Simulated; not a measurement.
Results of a calculation; reference values are marked as such.
B III, 3 electrons, occupied as [He] 2s1 (the NIST ground configuration). Code: a radial shooting solver on a logarithmic mesh with Libxc functionals. Model: scalar-relativistic Kohn-Sham, MS2 meta-GGA, spin-polarised, spherical densities, finite nucleus; open shells are filled with parallel spins first; meta-GGA in the generalised Kohn-Sham scheme; Fermi nuclear charge, rms radius 2.406 fm.

X-ray form factor f0, the Fourier transform of the density (f0(0) = 3):

sin(theta)/lambda (1/angstrom),f0 (electrons)
0.05,2.940
0.1,2.776
0.15,2.553
0.2,2.319
0.25,2.107
0.3,1.934
0.4,1.696
0.5,1.539
0.6,1.406
0.8,1.143
1,0.894
1.25,0.640
1.5,0.454
2,0.233

Run time: the calculation behind this needed 0.26 s of wall time on one thread of Arm Neoverse N1. The host was shared with other jobs, which can slow a run.
